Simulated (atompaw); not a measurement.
**Pseudopotential generation for Mg: PAW (atompaw), PBEsol, non-relativistic.**

| Item | Value |
| --- | --- |
| Element | Mg |
| Generator | atompaw 4.2.0.5 |
| Type | PAW |
| Functional | PBEsol |
| Relativity | non-relativistic |
| Frozen core | [He] |
| Valence charge | 10 |
| Reference configuration | 2s2 2p6 3s2 3p0 |
| Partial waves | 2s (bound): rc 0.95 bohr; 3s (bound): rc 1.10 bohr; 2p (bound): rc 0.70 bohr; 3p (bound, empty): rc 1.60 bohr; 3d channel at 0.45 Ry: rc 1.15 bohr; 3d channel at 2.8 Ry: rc 1.60 bohr |
| Local potential | ultrasoft scheme with l = 3 at 0 Ry, radius 1.50 bohr |
| Core correction | smooth core density matched at 1.40 bohr |
| Augmentation charge | sinc compensation charge, radius 1.60 bohr; PAW radius 1.60 bohr; waves and projectors: custom rrkj gramschmidtortho |

All-electron outer shells of the reference configuration (PBEsol, non-relativistic, ld1.x):

```json
{"shell": "1s", "level (eV)": "-1254.19", "outermost node (bohr)": "–", "outermost maximum (bohr)": "0.09"}
{"shell": "2s", "level (eV)": "-79.30", "outermost node (bohr)": "0.18", "outermost maximum (bohr)": "0.55"}
{"shell": "2p", "level (eV)": "-46.59", "outermost node (bohr)": "–", "outermost maximum (bohr)": "0.48"}
{"shell": "3s", "level (eV)": "-4.67", "outermost node (bohr)": "0.91", "outermost maximum (bohr)": "2.56"}
{"shell": "3p", "level (eV)": "-1.31", "outermost node (bohr)": "0.96", "outermost maximum (bohr)": "3.50"}
```

Does the generator finish with these settings?

No. atompaw 4.2.0.5 stopped with "atompaw: The overlap operator has at least one negative eigenvalue!": the overlap operator built from these waves and projectors is not positive definite.

Cost: the atompaw run behind this lasted 0.2 s of wall time on one thread (processor not recorded).
